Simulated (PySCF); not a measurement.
# Telling isomers of C₇H₁₁FOSi apart by NMR

PySCF 2.14 calculation with geometry from GFN2-xTB and PBE0/pcSseg-1 with gauge-including orbitals; no solvent, relativity neglected, averaged over atoms made equivalent by symmetry, fast rotation or ring inversion, a single conformation.

δ = σ(ref) − σ, references computed at the same level: 1H and 13C against TMS. Splittings of carbon signals by F and P are missing where no couplings were computed. Where no couplings were computed, multiplicities follow the n + 1 count of equivalent neighbours, and m marks all less simple cases (inequivalent or close neighbours, rings, F or P nearby). Shifts are as computed. Against solution values, carbons near 30 ppm lie about +3 ppm off and those near 130 ppm about +5 ppm. Of 1211 compounds with measured shifts, 218 miss one by over three times the rms of a fit or turn the order of signals round; such compounds aren't used in these exercises. OH and NH positions are gas-phase values without hydrogen bonding to other molecules.

(1) Tabulate the signals of `C=C[Si@H](/C=C\C=C\F)OC`, `CC#C/C=C(/CCF)[SiH2]O`, `C=C(C)[C@@H]1C(=C)[C@@H]1O[SiH2]F` and their relative energies.

(2) What is the quickest way to tell CC#C/C=C(/CCF)[SiH2]O from C=C(C)[C@@H]1C(=C)[C@@H]1O[SiH2]F?

(3) What is the quickest way to tell C=C[Si@H](/C=C\C=C\F)OC from C=C(C)[C@@H]1C(=C)[C@@H]1O[SiH2]F?

(4) What is the quickest way to tell C=C[Si@H](/C=C\C=C\F)OC from CC#C/C=C(/CCF)[SiH2]O?

Answers

(1) 
```json
{"SMILES": "C=C[Si@H](/C=C\\C=C\\F)OC", "carbon types": "5×CH 1×CH2 1×CH3", "δC": "165.3, 145.9, 143.4, 140.9, 139.7, 122.3, 53.1", "δH": "7.08 (m, 1H), 6.69 (m, 1H), 6.51 (m, 1H), 6.42 (m, 1H), 6.19 (m, 1H), 6.15 (m, 1H), 6.08 (m, 1H), 5.53 (m, 1H), 3.89 (s, 3H)", "E rel. (kcal/mol)": "22.3"}
{"SMILES": "CC#C/C=C(/CCF)[SiH2]O", "carbon types": "3×C 1×CH 2×CH2 1×CH3", "δC": "163.2, 129.7, 103.5, 92.3, 84.0, 42.5, 5.8", "δH": "6.28 (s, 1H), 5.26 (s, 2H), 4.78 (m, 2H), 2.62 (m, 2H), 2.20 (s, 3H), 1.67 (br s, 1H)", "E rel. (kcal/mol)": "21.4"}
{"SMILES": "C=C(C)[C@@H]1C(=C)[C@@H]1O[SiH2]F", "carbon types": "2×C 2×CH 2×CH2 1×CH3", "δC": "151.0, 143.1, 123.2, 118.2, 59.1, 33.8, 27.0", "δH": "6.37 (br s, 1H), 6.14 (br s, 1H), 5.48 (br s, 1H), 5.22 (br s, 1H), 4.72 (m, 1H), 4.65 (m, 1H), 4.42 (m, 1H), 2.20 (m, 1H), 2.10 (s, 3H)", "E rel. (kcal/mol)": "0.0"}
```

Energies are electronic energies at PBE0/pcSseg-1 on these geometries, without zero-point or thermal terms, each for the one conformer computed, which needn't be the lowest.

(2) Both give the same number of carbon signals, but DEPT or the intensities differ. The first has an alkene CH at 129.7 ppm, the second a three-membered-ring carbon (CH) at 59.1 ppm. Their most deshielded carbons lie at 163.2 and 151.0 ppm.

(3) Both give the same number of carbon signals, but DEPT or the intensities differ. The first has an alkene CH at 165.3 ppm, the second a fully substituted alkene carbon (C) at 151.0 ppm. In the proton spectra the most deshielded non-exchanging signals are 7.08 (m, 1H) and 6.37 (br s, 1H).

(4) Both give the same number of carbon signals, but DEPT or the intensities differ. The first has a terminal =CH2 carbon at 140.9 ppm, the second a fully substituted alkene carbon (C) at 163.2 ppm. Their most deshielded carbons lie at 165.3 and 163.2 ppm. In the proton spectra the most deshielded non-exchanging signals are 7.08 (m, 1H) and 6.28 (s, 1H).

Cost: 3 timed runs behind this (PBE0/pcSseg-1 NMR shielding; inputs of 21 atoms) took 61 s to 2 min of wall time each, on one thread of Arm Neoverse N1 or Arm Neoverse V1. The hosts were shared with other jobs, which can slow a run.
